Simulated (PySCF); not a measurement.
NICS in rings of unrelated molecules.

Probes without a nucleus sit at each ring's centroid and 1 Å off its mean plane on both sides; NICS is minus the shielding there, NICSzz its component along the normal. Level: GIAO PBE0/pcSseg-1 (PySCF, non-relativistic, gas phase) on the GFN2-xTB geometries, one conformer each. Atom numbers follow the mapped SMILES.

Task: Order these rings by mean NICS(1)zz, lowest (most negative) first (ppm).
A. ring C3–C4–C5–N6–N9 in `[CH2:1]=[CH:2][C@@H:3]1[CH2:4][CH2:5][N:6]([CH2:7][CH3:8])[NH:9]1`
B. ring C5–C6–C7–C8–N9–C10 in `[O:1]=[P@@H:2]([CH2:3][SiH3:4])[c:5]1[cH:6][cH:7][cH:8][n:9][cH:10]1`
C. ring C7–C8–C9 in `[CH2:1]=[CH:2][N:3]([CH3:4])[N:5]([CH3:6])[CH:7]1[CH2:8][CH2:9]1`
D. ring N5–C6–C7–C8–N9 in `[CH3:1][CH2:2][CH2:3][CH2:4][N:5]1[CH2:6][CH2:7][CH:8]=[N:9]1`
E. ring C2–C3–Si4–N6–C7 in `[CH2:1]=[C:2]1[CH2:3][Si@@H:4]([CH3:5])[NH:6][C@H:7]1[CH3:8]`
F. ring C3–C4–C5–N6–N7 in `[CH3:1][C@H:2]([c:3]1[cH:4][cH:5][n:6][n-:7]1)[CH:8]([F:9])[F:10]` (charge -1)

Result: F (-33.5), B (-28.4), C (-21.7), A (-8.7), D (-3.7), E (-1.7).

```
                   SMILES                                                       ring  NICS(0)  NICS(1)  NICS(1)zz  HOMA  rms pucker (Å)  ring atoms with four or more neighbours
  C[C@H](c1ccn[n-]1)C(F)F        5-membered ring with 2 N; formal bonds all aromatic    -11.7    -12.8      -33.5  0.98            0.00                                        0
O=[P@@H](C[SiH3])c1cccnc1          6-membered ring with N; formal bonds all aromatic     -7.3    -11.4      -28.4  0.99            0.00                                        0
         C=CN(C)N(C)C1CC1             3-membered carbocycle; formal bonds all single    -42.9     -8.6      -21.7     –            0.00                                        3
      C=C[C@@H]1CCN(CC)N1          5-membered ring with 2 N; formal bonds all single     -7.3     -4.0       -8.7     –            0.14                                        3
             CCCCN1CCC=N1  5-membered ring with 2 N; formal bonds 1 double, 4 single     -2.9     -2.5       -3.7     –            0.04                                        2
  C=C1C[Si@@H](C)N[C@H]1C     5-membered ring with N and Si; formal bonds all single     -4.2     -2.9       -1.7     –            0.15                                        3
```

NICS(0) gives another order. The isotropic NICS(1) gives another order. HOMA uses Krygowski's 1993 parameters; it is left out where a ring has a four-coordinate atom, a triple bond, no multiple bond or a kind of bond without parameters. NICS(1) and NICS(1)zz are means over the two faces.

Time and hardware: 6 timed runs behind this (PBE0/pcSseg-1 NMR shielding; inputs of 17 to 23 atoms) took 20 s to 2.6 min of wall time each (median 84 s), on one thread of AMD EPYC 9R45 or Arm Neoverse V2 (where recorded). Some hosts were shared with other jobs.
